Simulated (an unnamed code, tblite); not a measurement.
Complexes of W with 6 d electrons: E(high spin) − E(low spin) (eV) at several levels, gas phase, relaxed structures; the unnamed code, xTB through tblite. Each state is relaxed at the level in the geometry column; the other columns are single points. Core potentials for W in the def2 sets, no spin–orbit coupling. xTB has no spin-polarisation term. Singlets are spin-restricted. Names give formal oxidation states. The structures are stationary points that may keep the symmetry of their start.

```
                     species              state            geometry  GFN1-xTB  PBE-D4/def2-TZVP  r2SCAN-D4/def2-TZVP  PBE0-D4/def2-TZVP
     W(CNMe)(CO)5 (C7H3NO5W)  triplet − singlet  r2SCAN-D4/def2-SVP      3.26              2.88                 2.86               2.94
              W(CO)6 (WC6O6)  triplet − singlet  r2SCAN-D4/def2-SVP      3.22              3.08                 3.09               3.19
  W(C6H5Cl)(CO)3 (C9H5ClO3W)  triplet − singlet  r2SCAN-D4/def2-SVP      2.63              2.22                 2.14               2.18
     W(C6H5OMe)2 (C14H16O2W)  triplet − singlet     PBE-D4/def2-SVP      1.31              1.45                 1.40               1.45
W(C6H5CF3)(CO)3 (C10H5F3O3W)  triplet − singlet     PBE-D4/def2-SVP      2.51              2.25                 2.16               2.23
```

Q: Estimate the column for GFN2-xTB.

A: W(CNMe)(CO)5 (C7H3NO5W) 2.67; W(CO)6 (WC6O6) 2.45; W(C6H5Cl)(CO)3 (C9H5ClO3W) 2.52; W(C6H5OMe)2 (C14H16O2W) 1.97; W(C6H5CF3)(CO)3 (C10H5F3O3W) 2.33.

Over the 5 species that have every level, the mean is 2.59 at GFN1-xTB, 2.39 at GFN2-xTB, 2.38 at PBE-D4/def2-TZVP, 2.33 at r2SCAN-D4/def2-TZVP, 2.40 at PBE0-D4/def2-TZVP.

The unnamed code was a development build.
